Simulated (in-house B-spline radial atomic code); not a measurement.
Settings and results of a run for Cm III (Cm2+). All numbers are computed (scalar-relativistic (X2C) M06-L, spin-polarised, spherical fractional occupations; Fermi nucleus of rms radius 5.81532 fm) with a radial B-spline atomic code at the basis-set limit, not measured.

Command:
```bash
python run_scf.py task.json out
```
Settings (nuclear radius in fm, mass in u):
```
Z                96
configuration    [Rn] 5f8
hamiltonian      x2c
method           m06l
spin_polarised   True
nucleus          fermi
rms_radius       5.81532
atomic_mass      247.07035
speed_of_light   137.035999084
```

Output (hartree, bohr):
```
 radial grid: 80 intervals, B-splines of order 8, outer radius 60 bohr

 iter        energy (Eh)    residual
    1      -31233.892402    3.84e-01
    2      -31233.942757    2.57e-02
    3      -31233.950183    3.60e-03
    4      -31233.950395    1.74e-03
    5      -31233.950351    1.65e-03
    6      -31233.950404    1.46e-03
    7      -31233.950412    1.38e-03
    8      -31233.950419    8.91e-04
    9      -31233.950427    6.47e-04
   10      -31233.950427    5.09e-04
   11      -31233.950420    1.38e-03
   12      -31233.950415    1.95e-03
   13      -31233.950409    2.03e-03
   14      -31233.950421    1.43e-03
   15      -31233.949979    4.81e-03
   42      -31233.950428    3.31e-04
   43      -31233.950428    7.79e-04
   44      -31233.950428    4.45e-04
   45      -31233.950428    4.52e-04
   46      -31233.950427    7.36e-04
   47      -31233.950427    6.02e-04
   48      -31233.950427    1.10e-03
   49      -31233.950428    1.76e-04
   50      -31233.950428    4.04e-04
   51      -31233.950428    3.03e-04
   52      -31233.950428    1.29e-04
   53      -31233.950428    3.44e-05
   54      -31233.950428    1.49e-05
   55      -31233.950428    2.04e-06
   56      -31233.950428    7.27e-07

 total energy                    -31233.95043
 kinetic                           39182.0215
 electron-nucleus                 -81477.6453
 Hartree                           11586.5770
 exchange-correlation               -524.9037

 orbital      occ     eigenvalue          <r>       <r^2>       <1/r>       r_max
 1s up      1.000     -4711.7716    0.0118372 0.000204372     155.314     0.00641
 1s down    1.000     -4711.7718    0.0118372 0.000204372     155.314     0.00641
 2s up      1.000      -897.2209    0.0526154  0.00335789     37.4664     0.04493
 2s down    1.000      -897.2203    0.0526152  0.00335787     37.4666     0.04493
 2p up      3.000      -740.9273    0.0497361  0.00305337     26.2582     0.03817
 2p down    3.000      -740.9265    0.0497358  0.00305333     26.2583     0.03817
 3s up      1.000      -230.7474     0.137793   0.0219064      13.119      0.1283
 3s down    1.000      -230.7136     0.137784   0.0219036     13.1204      0.1283
 3p up      3.000      -187.3907     0.142456   0.0236832      10.199      0.1313
 3p down    3.000      -187.3552     0.142445   0.0236799        10.2      0.1313
 3d up      5.000      -149.1256     0.131125   0.0201022     9.13338      0.1082
 3d down    5.000      -149.0977     0.131111    0.020098     9.13429      0.1082
 4s up      1.000       -60.9563     0.298382    0.100632     5.48897      0.2855
 4s down    1.000       -60.9350     0.298446    0.100669     5.48663      0.2856
 4p up      3.000       -46.6557     0.321375    0.117447     4.48954      0.3053
 4p down    3.000       -46.6398     0.321416    0.117464      4.4881      0.3054
 4d up      5.000       -32.1686     0.334736    0.128967     3.97154      0.3096
 4d down    5.000       -32.1509     0.334729    0.128934     3.97072      0.3097
 5s up      1.000       -14.1684     0.618749    0.427633     2.39057      0.5895
 5s down    1.000       -14.0585      0.61643     0.42446     2.40319      0.5886
 5p up      3.000        -9.6970     0.693228    0.538726     1.98383      0.6535
 5p down    3.000        -9.5512      0.69017    0.534223     1.99591      0.6515
 4f up      7.000       -17.6490     0.327749    0.125231     3.61078      0.2672
 4f down    7.000       -17.6178     0.327685    0.125125     3.61051      0.2673
 5d up      5.000        -4.9074     0.808143    0.740997     1.64317      0.7348
 5d down    5.000        -4.7301     0.805211    0.736702     1.65294      0.7307
 6s up      1.000        -2.4655      1.36475     2.08234    0.994172       1.247
 6s down    1.000        -2.3206      1.38409     2.14435    0.976073       1.254
 6p up      3.000        -1.4018      1.68195     3.17358    0.767406       1.489
 6p down    3.000        -1.3007      1.72814       3.359    0.744142       1.509
 5f up      7.000        -0.6586      1.23653     1.87794     1.08171      0.9215
 5f down    1.000        -0.4956      1.33019     2.25921     1.03523      0.9216
```

Run time, properties included: 2.5 s on 1 thread of Intel(R) Xeon(R) 6975P-C, with other jobs on the host.

States collapsed into the nucleus by a negative tau potential were left out of the aufbau.

One-electron X2C: radii and densities carry no picture-change correction, so inner-shell <1/r> comes out high (for 1s by about 2 % at Z = 33, 5 % at 54, 10 % at 75, 30 % at 118) and <r> low.
